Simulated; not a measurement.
`CO[Si@H](O)C[Si@@H](Cl)OC`. Total charge 0; spin multiplicity 1. All single points use the PBE0-D4/def2-TZVP geometry. It is one conformer, not always the lowest.

```xyz
20

C    -2.875   -0.248    0.206
O    -1.603   -0.135   -0.385
Si   -0.801    1.281   -0.571
O    -1.600    2.313   -1.575
C     0.812    0.815   -1.350
Si    1.576   -0.689   -0.605
Cl    3.526   -0.906   -1.267
O     1.588   -0.472    1.013
C     2.089   -1.411    1.936
H    -3.649    0.192   -0.432
H    -2.908    0.240    1.188
H    -3.099   -1.307    0.342
H    -0.664    1.949    0.752
H    -2.112    3.014   -1.172
H     1.512    1.653   -1.269
H     0.643    0.634   -2.417
H     0.906   -1.956   -0.971
H     1.622   -2.393    1.801
H     1.862   -1.053    2.941
H     3.173   -1.520    1.836
```

What is the dipole moment at ωB97M-V/def2-TZVPP? (An estimate is asked.)

The calculation gave: 3.05 D, with components (-2.32, 0.73, 1.83) D in this frame, pointing from negative to positive charge.

And with PBE, r2SCAN, B3LYP? (Estimate.)

Computed: PBE 2.92 D, r2SCAN 3.02 D, B3LYP 3.05 D.

Give the Mulliken charges with ωB97M-V, PBE, B3LYP in def2-TZVPP. (Best estimate.)

Computed: 
```
atom  ωB97M-V    PBE  B3LYP
  C1    -0.19  -0.15  -0.13
  O2    -0.35  -0.29  -0.37
 Si3     0.55   0.47   0.60
  O4    -0.37  -0.35  -0.39
  C5    -0.39  -0.25  -0.29
 Si6     0.50   0.47   0.58
 Cl7    -0.24  -0.25  -0.28
  O8    -0.35  -0.29  -0.37
  C9    -0.19  -0.14  -0.13
 H10     0.12   0.10   0.10
 H11     0.11   0.09   0.09
 H12     0.13   0.11   0.11
 H13    -0.06  -0.12  -0.12
 H14     0.17   0.18   0.18
 H15     0.12   0.10   0.09
 H16     0.13   0.11   0.10
 H17    -0.04  -0.09  -0.09
 H18     0.11   0.09   0.10
 H19     0.12   0.10   0.11
 H20     0.12   0.10   0.11
```

B3LYP here is the variant with VWN-RPA as its local correlation; programs differ in this.

Wall times of runs on this molecule (20 atoms): PBE0-D4/def2-TZVPP single point, 2.1 s; B97M-V/def2-TZVPP single point, 3.4 s; wB97M-V/def2-TZVPP single point, 4.7 s; PBE0-D4/def2-TZVP relaxation, 34 s. They ran on one NVIDIA H100 GPU, with 4 threads (processor not recorded). Some GPUs were shared, and the program was a development build.
